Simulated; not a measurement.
The numbers below are computed, except where a source is named.
Cf4+, 94 electrons, occupied as [Xe] 4f14 5d10 5f8.25 6s1.75 6p6 (fractional occupations, a model configuration).

Code: a radial shooting solver on a logarithmic mesh with Libxc functionals. Model: scalar-relativistic Kohn-Sham, exchange-only PBE, spin-polarised, spherical densities, point nucleus; open shells are filled with parallel spins first (spin-orbit coupling, left out, can overturn this in heavy ions).

Energy parts (Ry):
total: -65872.5908
kinetic: 80030.8675
electron-nucleus: -168817.3364
Hartree: 23959.3793
exchange: -1045.5012

Orbitals (lengths in bohr, moments of r in powers of bohr; r(max) is where P^2 peaks; r(90%) holds 90 % of the orbital's charge):
1s up: occ. 1; eigenvalue (Ry) -9987.250; r(max) 0.007183; <r^2> 0.0002169; <r^4> 1.378e-07; r(90%) 0.0231
1s down: occ. 1; eigenvalue (Ry) -9987.248; r(max) 0.007183; <r^2> 0.0002169; <r^4> 1.378e-07; r(90%) 0.0231
2s up: occ. 1; eigenvalue (Ry) -1916.650; r(max) 0.04361; <r^2> 0.003215; <r^4> 0.00001828; r(90%) 0.0813
2s down: occ. 1; eigenvalue (Ry) -1916.647; r(max) 0.04361; <r^2> 0.003215; <r^4> 0.00001828; r(90%) 0.0813
2p up: occ. 3; eigenvalue (Ry) -1551.722; r(max) 0.03806; <r^2> 0.002992; <r^4> 0.00001794; r(90%) 0.0809
2p down: occ. 3; eigenvalue (Ry) -1551.719; r(max) 0.03806; <r^2> 0.002992; <r^4> 0.00001794; r(90%) 0.0809
3s up: occ. 1; eigenvalue (Ry) -496.0144; r(max) 0.1240; <r^2> 0.02064; <r^4> 0.0006436; r(90%) 0.197
3s down: occ. 1; eigenvalue (Ry) -495.9528; r(max) 0.1240; <r^2> 0.02063; <r^4> 0.0006434; r(90%) 0.197
3p up: occ. 3; eigenvalue (Ry) -396.3254; r(max) 0.1286; <r^2> 0.02279; <r^4> 0.0008124; r(90%) 0.210
3p down: occ. 3; eigenvalue (Ry) -396.2598; r(max) 0.1286; <r^2> 0.02278; <r^4> 0.0008123; r(90%) 0.210
3d up: occ. 5; eigenvalue (Ry) -318.8641; r(max) 0.1055; <r^2> 0.01909; <r^4> 0.0006332; r(90%) 0.198
3d down: occ. 5; eigenvalue (Ry) -318.8124; r(max) 0.1055; <r^2> 0.01908; <r^4> 0.0006330; r(90%) 0.198
4s up: occ. 1; eigenvalue (Ry) -133.3641; r(max) 0.2754; <r^2> 0.09394; <r^4> 0.01259; r(90%) 0.412
4s down: occ. 1; eigenvalue (Ry) -133.3233; r(max) 0.2754; <r^2> 0.09396; <r^4> 0.01259; r(90%) 0.412
4p up: occ. 3; eigenvalue (Ry) -100.9264; r(max) 0.2978; <r^2> 0.1119; <r^4> 0.01818; r(90%) 0.453
4p down: occ. 3; eigenvalue (Ry) -100.8922; r(max) 0.2978; <r^2> 0.1119; <r^4> 0.01816; r(90%) 0.453
4d up: occ. 5; eigenvalue (Ry) -71.44189; r(max) 0.3003; <r^2> 0.1212; <r^4> 0.02243; r(90%) 0.479
4d down: occ. 5; eigenvalue (Ry) -71.40337; r(max) 0.3003; <r^2> 0.1211; <r^4> 0.02239; r(90%) 0.479
4f up: occ. 7; eigenvalue (Ry) -41.25405; r(max) 0.2576; <r^2> 0.1159; <r^4> 0.02339; r(90%) 0.485
4f down: occ. 7; eigenvalue (Ry) -41.19323; r(max) 0.2577; <r^2> 0.1158; <r^4> 0.02330; r(90%) 0.485
5s up: occ. 1; eigenvalue (Ry) -33.03373; r(max) 0.5632; <r^2> 0.3876; <r^4> 0.2096; r(90%) 0.830
5s down: occ. 1; eigenvalue (Ry) -32.83438; r(max) 0.5623; <r^2> 0.3858; <r^4> 0.2076; r(90%) 0.827
5p up: occ. 3; eigenvalue (Ry) -22.73112; r(max) 0.6299; <r^2> 0.4991; <r^4> 0.3536; r(90%) 0.947
5p down: occ. 3; eigenvalue (Ry) -22.47378; r(max) 0.6286; <r^2> 0.4963; <r^4> 0.3498; r(90%) 0.944
5d up: occ. 5; eigenvalue (Ry) -12.74577; r(max) 0.7038; <r^2> 0.6738; <r^4> 0.6783; r(90%) 1.12
5d down: occ. 5; eigenvalue (Ry) -12.44086; r(max) 0.7015; <r^2> 0.6704; <r^4> 0.6739; r(90%) 1.12
5f up: occ. 7; eigenvalue (Ry) -3.60307; r(max) 0.8592; <r^2> 1.382; <r^4> 3.566; r(90%) 1.68
5f down: occ. 1.25; eigenvalue (Ry) -3.29438; r(max) 0.8567; <r^2> 1.449; <r^4> 4.068; r(90%) 1.73
6s up: occ. 1; eigenvalue (Ry) -7.36939; r(max) 1.172; <r^2> 1.784; <r^4> 4.507; r(90%) 1.79
6s down: occ. 0.75; eigenvalue (Ry) -7.08281; r(max) 1.176; <r^2> 1.822; <r^4> 4.723; r(90%) 1.81
6p up: occ. 3; eigenvalue (Ry) -4.79889; r(max) 1.400; <r^2> 2.679; <r^4> 10.40; r(90%) 2.21
6p down: occ. 3; eigenvalue (Ry) -4.59163; r(max) 1.415; <r^2> 2.778; <r^4> 11.25; r(90%) 2.26

The highest occupied level is 5f down at -44.822 eV. Spin moment in Bohr magnetons: 6. Summed over all electrons, <r^2> = 45.58 bohr^2, which gives a Langevin (diamagnetic) susceptibility term of -36.1 x 10^-6 cm^3/mol. The density falls to 0.001 e/bohr^3 at r = 3.25 bohr.

Cost: the calculation behind this took 0.47 s of wall time on one thread (processor not recorded).
